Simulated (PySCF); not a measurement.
Intended: C₂H₁₀O₃Si₂ (SMILES O[Si](O)(O)CC[SiH3]), singlet, geometry from GFN2-xTB, PySCF with CASSCF(10,8)/STO-3G.

Here is a job for PySCF.
```python
from pyscf import gto, scf, mcscf
import numpy

mol = gto.Mole()
mol.atom = '''
    Si    3.17969480    0.02792697   -0.63461602
    C     1.38479690    0.55760680   -0.32128234
    C     0.45289705   -0.62995970   -0.06242428
    Si   -1.34003506   -0.09866039    0.26936202
    O    -1.88212787    0.64325129   -1.07256672
    O    -1.48297272    0.96679769    1.49249185
    O    -2.27420721   -1.37596668    0.69188317
    H     3.24309318   -0.85072908   -1.80647810
    H     4.01524120    1.20929025   -0.86584580
    H     3.69012433   -0.70334906    0.53022084
    H     1.33678594    1.23871225    0.53046883
    H     1.00476540    1.11753307   -1.17711375
    H     0.48948359   -1.29873550   -0.92384494
    H     0.83303179   -1.20657938    0.78359697
    H    -2.36547899    1.46020226   -0.98396622
    H    -1.45645402    0.63826936    2.38610082
    H    -2.45753042   -2.05288760    0.04819081
'''
mol.basis = 'sto-3g'
mol.verbose = 4
mol.build()

mf = scf.RHF(mol)
mf.kernel()
mc = mcscf.CASSCF(mf, 10, 8)
mc.fix_spin_(ss=0.0)
mc.kernel()
occ = numpy.linalg.eigvalsh(mc.fcisolver.make_rdm1(mc.ci, mc.ncas, mc.nelecas))[::-1]
ss = mc.fcisolver.spin_square(mc.ci, mc.ncas, mc.nelecas)[0]
print('natural occupations', occ.round(4), ' <S^2>', round(ss, 4))
```

What the program printed (banner, timings and long lists left out):

```
PySCF version 2.14.0

[INPUT] verbose = 4
[INPUT] num. atoms = 17
[INPUT] num. electrons = 74
[INPUT] charge = 0
[INPUT] spin (= nelec alpha-beta = 2S) = 0
[INPUT] symmetry False subgroup None
[INPUT] Mole.unit = angstrom
[INPUT] Symbol           X                Y                Z      unit          X                Y                Z       unit  Magmom
[...]
nuclear repulsion = 473.709626997948
number of shells = 35
number of NR pGTOs = 159
number of NR cGTOs = 53
basis = sto-3g
ecp = {}

******** <class 'pyscf.scf.hf.RHF'> ********
method = RHF
initial guess = minao
damping factor = 0
level_shift factor = 0
DIIS = <class 'pyscf.scf.diis.CDIIS'>
diis_start_cycle = 1
diis_space = 8
diis_damp = 0
SCF conv_tol = 1e-09
SCF conv_tol_grad = None
SCF max_cycles = 50
direct_scf = True
direct_scf_tol = 1e-13
Set gradient conv threshold to 3.16228e-05
Initial guess from minao.
init E= -874.030088856768
[...]
cycle= 1 E= -873.284414619732  delta_E= 0.746  |g|= 0.65  |ddm|= 4.76
[...]
cycle= 2 E= -873.440788691039  delta_E= -0.156  |g|= 0.123  |ddm|= 1.09
[...]
cycle= 3 E= -873.446229046357  delta_E= -0.00544  |g|= 0.0272  |ddm|= 0.199
[...]
cycle= 4 E= -873.446614222488  delta_E= -0.000385  |g|= 0.00594  |ddm|= 0.0608
[...]
cycle= 5 E= -873.446631017944  delta_E= -1.68e-05  |g|= 0.00126  |ddm|= 0.0126
[...]
cycle= 6 E= -873.446632089545  delta_E= -1.07e-06  |g|= 0.000295  |ddm|= 0.00339
[...]
cycle= 7 E= -873.446632159019  delta_E= -6.95e-08  |g|= 4.9e-05  |ddm|= 0.00101
[...]
cycle= 8 E= -873.446632160942  delta_E= -1.92e-09  |g|= 1.09e-05  |ddm|= 0.000164
[...]
cycle= 9 E= -873.446632161024  delta_E= -8.23e-11  |g|= 2.56e-06  |ddm|= 3.2e-05
[...]
Extra cycle  E= -873.446632161025  delta_E= -9.09e-13  |g|= 1e-06  |ddm|= 5.38e-06
converged SCF energy = -873.446632161025

******** <class 'pyscf.mcscf.mc1step.CASSCF'> ********
CAS (4e+4e, 10o), ncore = 33, nvir = 10
max_cycle_macro = 50
max_cycle_micro = 4
conv_tol = 1e-07
conv_tol_grad = None
orbital rotation max_stepsize = 0.02
orbital rotation threshold for CI restart = 0.01
augmented hessian ah_max_cycle = 30
augmented hessian ah_conv_tol = 1e-12
augmented hessian ah_linear dependence = 1e-14
augmented hessian ah_level shift = 1e-08
augmented hessian ah_start_tol = 2.5
augmented hessian ah_start_cycle = 3
augmented hessian ah_grad_trust_region = 3
kf_trust_region = 3
kf_interval = 4
ci_response_space = 4
ci_grad_trust_region = 3
with_dep4 0
natorb = False
canonicalization = True
sorting_mo_energy = False
[...]
CASCI E = -873.451279187594  S^2 = 0.0000000
[...]
macro iter  18 ( 21 JK    4 micro), CASSCF E = -873.509192744332  dE = -2.65857365e-04  S^2 = 0.0000000
               |grad[o]|=0.00382  |grad[c]|=0.00388  |ddm|=0.00197  |maxRot[o]|=0.308
macro iter  19 ( 21 JK    4 micro), CASSCF E = -873.509582992953  dE = -3.90248621e-04  S^2 = 0.0000000
               |grad[o]|=0.00193  |grad[c]|=0.00453  |ddm|=0.000944  |maxRot[o]|=0.307
macro iter  20 ( 21 JK    4 micro), CASSCF E = -873.509890639675  dE = -3.07646722e-04  S^2 = 0.0000000
               |grad[o]|=0.00162  |grad[c]|=0.00251  |ddm|=0.00103  |maxRot[o]|=0.292
macro iter  21 ( 21 JK    4 micro), CASSCF E = -873.510045457872  dE = -1.54818197e-04  S^2 = 0.0000000
               |grad[o]|=0.000783  |grad[c]|=0.00514  |ddm|=0.000452  |maxRot[o]|=0.266
macro iter  22 ( 21 JK    4 micro), CASSCF E = -873.510380329828  dE = -3.34871955e-04  S^2 = 0.0000000
               |grad[o]|=0.000665  |grad[c]|=0.00309  |ddm|=0.00157  |maxRot[o]|=0.286
macro iter  23 ( 14 JK    4 micro), CASSCF E = -873.510410183431  dE = -2.98536033e-05  S^2 = 0.0000000
               |grad[o]|=0.000805  |grad[c]|=0.00183  |ddm|=0.00149  |maxRot[o]|=0.038
macro iter  24 ( 12 JK    3 micro), CASSCF E = -873.510417559094  dE = -7.37566268e-06  S^2 = 0.0000000
               |grad[o]|=0.000381  |grad[c]|=0.000571  |ddm|=0.000393  |maxRot[o]|=0.00657
macro iter  25 (  4 JK    1 micro), CASSCF E = -873.510418177892  dE = -6.18798254e-07  S^2 = 0.0000000
               |grad[o]|=0.000101  |grad[c]|=0.000565  |ddm|=9.51e-05  |maxRot[o]|=0.0021
macro iter  26 (  3 JK    1 micro), CASSCF E = -873.510418355733  dE = -1.77840661e-07  S^2 = 0.0000000
               |grad[o]|=5.48e-05  |grad[c]|=0.000343  |ddm|=6.18e-05  |maxRot[o]|=0.00132
macro iter  27 (  3 JK    1 micro), CASSCF E = -873.510418434686  dE = -7.89530077e-08  S^2 = 0.0000000
               |grad[o]|=4.02e-05  |grad[c]|=0.000233  |ddm|=4.63e-05  |maxRot[o]|=0.000848
1-step CASSCF converged in  27 macro (424 JK  88 micro) steps
CASSCF canonicalization
Density matrix diagonal elements [1.97961845e+00 1.97673830e+00 1.98203479e+00 1.98650514e+00
 2.09248924e-02 1.13133408e-02 1.28126130e-02 5.05430614e-03
 7.82626081e-04 2.42155373e-02]
CASSCF energy = -873.510418434686
CASCI E = -873.510418434686  E(CI) = -14.8066931702178  S^2 = 0.0000000
natural occupations [1.9873e+00 1.9827e+00 1.9803e+00 1.9754e+00 2.4600e-02 2.2000e-02
 1.3900e-02 1.2500e-02 8.0000e-04 6.0000e-04]  <S^2> 0.0
```

Q: Why isn't this the intended calculation, and what should change?

A: The numbers of orbitals and electrons are swapped; PySCF takes orbitals first. The run ends without an error, but with the wrong result: -873.51042 Eh against -873.49036 Eh for the correct input (-12.58 kcal/mol). Mend: CASSCF(mf, 8, 10).
```diff
 mf.kernel()
-mc = mcscf.CASSCF(mf, 10, 8)
+mc = mcscf.CASSCF(mf, 8, 10)
 mc.fix_spin_(ss=0.0)
```
